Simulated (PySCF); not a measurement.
Precursor series Ti CH3-H. Isolated molecules, 0 K electronic values unless said otherwise.

Level of theory: TPSSh-D3(BJ)/def2-TZVP // PBE-D3(BJ)/def2-SVP in PySCF. 

```json
[
 {"species": "0 of 4 CH3 replaced by H", "charge on the central atom (meta-Löwdin) (e)": "1.29", "LUMO (eV)": "-1.99", "HOMO–LUMO gap (eV)": "___"},
 {"species": "1 of 4 CH3 replaced by H ([Ti(CH3)3(H)])", "charge on the central atom (meta-Löwdin) (e)": "1.20", "LUMO (eV)": "-2.21", "HOMO–LUMO gap (eV)": "4.77"},
 {"species": "3 of 4 CH3 replaced by H", "charge on the central atom (meta-Löwdin) (e)": "___", "LUMO (eV)": "-3.03", "HOMO–LUMO gap (eV)": "___"},
 {"species": "4 of 4 CH3 replaced by H ([Ti(H)4])", "charge on the central atom (meta-Löwdin) (e)": "1.04", "LUMO (eV)": "-3.60", "HOMO–LUMO gap (eV)": "4.63"}
]
```

Question: What belongs in the gaps?

Answer: 
- 0 of 4 CH3 replaced by H, HOMO–LUMO gap (eV): 4.79
- 3 of 4 CH3 replaced by H, charge on the central atom (meta-Löwdin) (e): 1.08
- 3 of 4 CH3 replaced by H, HOMO–LUMO gap (eV): 4.59
